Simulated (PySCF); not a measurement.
A geometry optimisation on difluoroiodomethane (`FC(F)I`).

Method: PBE0-D3(BJ)/def2-SVP geometry optimisation, gas phase, def2 core potentials past Kr (PySCF 2.14.0). Start geometry: GFN2-xTB. The input is one job of a driver script: a line of settings, then coordinates in Å.

Input:
```
{"job": {"xc": "PBE0", "basis": "def2-SVP", "d3": "d3bj", "grid": 1, "maxiter": 30, "shake": 0.01, "kind": "geom"}, "charge": 0, "multiplicity": 1}
F     -0.578420    -0.864950    -0.916300
C     -0.180170     0.044660    -0.027480
F     -0.720030    -0.278000     1.144760
I      2.019380     0.016900     0.086300
H     -0.507190     1.047430    -0.325170
```

Output:
```
step   0  E = -535.67400989  max force = 0.013557
step   1  E = -535.66008799  max force = 0.101089
step   2  E = -535.67133415  max force = 0.044318
step   3  E = -535.67429609  max force = 0.012492
step   4  E = -535.67458218  max force = 0.003158
step   5  E = -535.67460584  max force = 0.000741
step   6  E = -535.67460808  max force = 0.000176
optimisation converged
```

Energies in Eh; «max force» is the largest Cartesian gradient component in Eh/bohr.

Task: How much energy does the optimisation release, in kcal/mol?

Result: E(step 0) − E(last step) = 0.000598 Eh, which is 0.4 kcal/mol.

Main results: final energy -535.67461 Eh after 6 steps; dipole 1.32 D.

The run took 28 s wall on one thread of an Arm Neoverse N1, shared host with 64 logical CPUs at a one-minute load of 62, and the process peaked at 0.32 GiB of memory.
Labels such as C1 count atoms from 1, the log's own numbers from 0.
